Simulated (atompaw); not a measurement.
# What the settings do to the PAW (atompaw) potential of tungsten (W)

Base potential:

| Property | Result |
| --- | --- |
| Element | tungsten (W) |
| Generator | atompaw 4.2.0.5 |
| Type | PAW |
| Functional | PBE |
| Relativity | scalar-relativistic |
| Frozen core | [Kr] 4d10 4f14 |
| Valence charge | 14 |
| Reference configuration | 5s2 5p6 5d4 6s1.5 6p0 (charge +0.5) |
| Partial waves | 5s (bound): rc 1.45 bohr; 6s (bound): rc 1.80 bohr; 5p (bound): rc 1.90 bohr; 6p (bound, empty): rc 1.90 bohr; 5d (bound): rc 1.75 bohr; 5d channel at 0.35 Ry: rc 1.90 bohr |
| Local potential | ultrasoft scheme with l = 3 at 0.5 Ry, radius 1.80 bohr |
| Core correction | smooth core density matched at 0.95 bohr |
| Augmentation charge | besselshape compensation charge, radius 1.40 bohr; PAW radius 1.90 bohr; waves and projectors: custom polynom gramschmidtortho |

Cutoffs, loose and tight: the cutoffs (Ry, on a coarse ladder) from which the occupation-weighted sum of valence levels, in a spherical-Bessel basis at the reference potential, stays within 10 and 1 mRy of its value at 400 Ry. They see the waves, projectors and local potential, not the compensation charge or the core. A dash means not determined.

A true bound ghost makes a file unfit for plane-wave use even where its test errors are small: the radial tests pick states by their node count and pass the ghost by.

| change | outcome | cutoff, loose | cutoff, tight | bound ghosts |
| --- | --- | --- | --- | --- |
| base | generated | 30 Ry | 50 Ry | none |
| local potential troulliermartins scheme with l = 3 at 0.5 Ry, radius 1.80 bohr | failed: atompaw: The overlap operator has at least one negative eigenvalue! | – | – | – |
| local potential ultrasoft scheme with l = 3 at 0.5 Ry, radius 1.12 bohr | failed: atompaw: The overlap operator has at least one negative eigenvalue! | – | – | – |
| wave 5d channel at 0.35 Ry: rc 1.90 bohr becomes 5d channel at 0.26 Ry: rc 1.90 bohr | generated | 30 Ry | 50 Ry | none |
| augmentation besselshape compensation charge, radius 1.60 bohr; PAW radius 1.90 bohr; waves and projectors: custom polynom gramschmidtortho | generated | 30 Ry | 50 Ry | none |

Question: What comes out with this change to the base: all radii scaled by about 1.18 (s 1.72, p 2.24, d 2.08 bohr); local potential ultrasoft scheme with l = 3 at 0.5 Ry, radius 2.14 bohr; augmentation besselshape compensation charge, radius 1.66 bohr; PAW radius 2.24 bohr; waves and projectors: custom polynom gramschmidtortho; core correction smooth core density matched at 1.12 bohr?

Answer: outcome: generated; cutoff, loose: 25 Ry; cutoff, tight: 40 Ry; bound ghosts: none.

Question: What comes out with this change to the base: core [Kr] 4d10 4f14 5s2, valence charge 12; reference 5p6 5d4.5 6s1.5 6p0; waves now 6s (bound): rc 2.70 bohr; 6s channel at 1.8 Ry: rc 2.70 bohr; 5p (bound): rc 1.75 bohr; 6p (bound): rc 2.20 bohr; 5d (bound): rc 2.35 bohr; 5d channel at 0.85 Ry: rc 2.70 bohr; local potential ultrasoft scheme with l = 3 at 0.5 Ry, radius 2.60 bohr; core correction smooth core density matched at 2.35 bohr; augmentation besselshape compensation charge, radius 2.25 bohr; PAW radius 2.70 bohr; waves and projectors: custom polynom gramschmidtortho?

Answer: outcome: generated; cutoff, loose: 30 Ry; cutoff, tight: 45 Ry; bound ghosts: s.

Timing: 7 timed runs behind this (2 unconverged or failed) lasted 7.1 to 12 s of wall time each (median 7.8 s), on one thread (processor not recorded).
